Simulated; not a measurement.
Breaking the Sn1–H3 bond in H5NSn (SMILES [NH2][SnH3]) (multiplicity 1 held, fragments rigid). Energies count from the point at 1.709 Å.
Geometry at that point (charge 0, multiplicity 1):
```xyz
7

Sn    -0.2822     0.0278     0.0238
N      1.7430    -0.1435    -0.2375
H     -0.9860    -1.0254    -1.1231
H     -0.6513     1.6659    -0.2925
H     -0.8107    -0.3950     1.6067
H      2.0810    -1.0886    -0.0975
H      2.2736     0.4597     0.3804
```

R- and RO- levels are restricted; in cc, def2 and unpolarised 6-31G sets they are followed outwards from rest. Active spaces are followed from a long bond inwards. Curves can end on different states.

Correlated levels freeze the cores. Filled d and f shells under p-block atoms count as core.

Run with an electronic-structure code (Gaussian orbitals).  In def2 rows elements past Kr take small-core potentials, without spin–orbit coupling.

R-PBE/def2-TZVPP gives 102.89 kcal/mol for the energy at R = 5.468 Å.

Question: Predict the shift from PBE, with its sign, for: R-r2SCAN/def2-TZVPP, R-B3LYP/def2-TZVPP, R-wB97X-V/def2-TZVPP, R-MP2/def2-TZVPP, R-CCSD(T)/def2-TZVPP, SC-NEVPT2 on CASSCF(2,2)/def2-TZVPP, FIC-MRCISD+Q on CASSCF(2,2)/def2-TZVPP.

Answer: R-r2SCAN/def2-TZVPP 9.01; R-B3LYP/def2-TZVPP 10.97; R-wB97X-V/def2-TZVPP 44.09; R-MP2/def2-TZVPP 5.91; R-CCSD(T)/def2-TZVPP -34.23; SC-NEVPT2 on CASSCF(2,2)/def2-TZVPP -26.40; FIC-MRCISD+Q on CASSCF(2,2)/def2-TZVPP -22.89 kcal/mol. 4 of 7 lie above PBE; the widest gap is to R-wB97X-V/def2-TZVPP. With the bond stretched this far, coupled cluster on a closed-shell reference breaks down: the R-CCSD(T) value, below both multireference ones, is a failure of the method and not the bond's true energy.

Doubts at one or more of the structures used: a restricted determinant that unrestricted orbitals would lower (R-PBE/def2-TZVPP, R-r2SCAN/def2-TZVPP, R-B3LYP/def2-TZVPP, R-wB97X-V/def2-TZVPP, R-MP2/def2-TZVPP, R-CCSD(T)/def2-TZVPP); other coupled-cluster roots lie near (R-CCSD(T)/def2-TZVPP); T1 above 0.05 (R-CCSD(T)/def2-TZVPP).

The program is a quantum-chemistry and plane-wave code.
